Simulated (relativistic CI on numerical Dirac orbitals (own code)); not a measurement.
**Inner-shell lines of Bk⁷⁴⁺**

Calculated at this level of theory: Dirac-Coulomb-Breit CI, orbitals from a KLI potential per configuration, model QED (radiative potential, 1s self-energy scaled to tabulated hydrogen-like ionisation energies), valence Slater integrals scaled by 0.9 (own radial code, finite nucleus).

Configuration list (outside the closed core 2s2 2p6 3s2 3p6): 1s2.3d5, 1s.3d5.4p. Levels of other configurations are missing.

The table holds the strongest lines. The upper levels have an inner-shell vacancy. Auger decay, open to those above the ionisation limit, is not computed, and radiative decays to configurations outside the model are missing too. Absolute energies can be off by a few tenths of a per cent, and at this charge the scaling can make term splittings too narrow, so close lines can change order. LS names give the leading component, which can be well under half, for lower levels too. Brackets number the levels in order of energy.

| E (eV) | Upper | Lower | A (s⁻¹) | gA (s⁻¹) |
| --- | --- | --- | --- | --- |
| 132045.3 | 1s.3d5.4p 2F°_7/2 [82] | 1s2.3d5 2D_5/2 [1] | 4.88e+15 | 3.91e+16 |
| 132054.3 | 1s.3d5.4p 6P°_7/2 [156] | 1s2.3d5 6S_5/2 [2] | 4.83e+15 | 3.87e+16 |
| 132058.0 | 1s.3d5.4p 2G°_9/2 [205] | 1s2.3d5 2F_7/2 [8] | 4.48e+15 | 4.48e+16 |
| 132059.0 | 1s.3d5.4p 2I°_13/2 [176] | 1s2.3d5 2H_11/2 [3] | 3.66e+15 | 5.12e+16 |
| 132059.2 | 1s.3d5.4p 2H°_11/2 [192] | 1s2.3d5 2G_9/2 [6] | 3.68e+15 | 4.42e+16 |
| 132065.5 | 1s.3d5.4p 6P°_7/2 [257] | 1s2.3d5 6S_5/2 [11] | 4.99e+15 | 3.99e+16 |
| 132069.5 | 1s.3d5.4p 4H°_11/2 [284] | 1s2.3d5 4G_9/2 [14] | 3.86e+15 | 4.64e+16 |
| 132069.5 | 1s.3d5.4p 4G°_11/2 [321] | 1s2.3d5 2H_9/2 [19] | 3.91e+15 | 4.69e+16 |
| 132070.1 | 1s.3d5.4p 2F°_7/2 [377] | 1s2.3d5 2D_5/2 [27] | 4.83e+15 | 3.86e+16 |
| 132070.3 | 1s.3d5.4p 4H°_13/2 [279] | 1s2.3d5 4G_11/2 [12] | 4.12e+15 | 5.77e+16 |
| 132070.6 | 1s.3d5.4p 2H°_11/2 [358] | 1s2.3d5 2G_9/2 [25] | 4.45e+15 | 5.34e+16 |
| 132071.3 | 1s.3d5.4p 2K°_15/2 [290] | 1s2.3d5 2I_13/2 [15] | 4.29e+15 | 6.87e+16 |
| 132071.3 | 1s.3d5.4p 2H°_9/2 [350] | 1s2.3d5 2G_7/2 [23] | 4.22e+15 | 4.22e+16 |
| 132071.6 | 1s.3d5.4p 2I°_13/2 [291] | 1s2.3d5 2I_13/2 [15] | 3.13e+15 | 4.38e+16 |
| 132072.1 | 1s.3d5.4p 2H°_9/2 [335] | 1s2.3d5 2G_7/2 [20] | 3.92e+15 | 3.92e+16 |
| 132077.8 | 1s.3d5.4p 4D°_7/2 [386] | 1s2.3d5 4P_5/2 [28] | 5.07e+15 | 4.06e+16 |
| 132077.8 | 1s.3d5.4p 4G°_9/2 [399] | 1s2.3d5 2F_7/2 [30] | 4.51e+15 | 4.51e+16 |
| 132080.8 | 1s.3d5.4p 2H°_11/2 [418] | 1s2.3d5 2G_9/2 [32] | 3.38e+15 | 4.06e+16 |
| 132082.6 | 1s.3d5.4p 2I°_13/2 [407] | 1s2.3d5 2H_11/2 [29] | 4.21e+15 | 5.89e+16 |
| 132085.2 | 1s.3d5.4p 2H°_9/2 [437] | 1s2.3d5 2G_7/2 [34] | 4.11e+15 | 4.11e+16 |

Timing: the calculation behind this needed 0.53 s of wall time on one thread (processor not recorded).
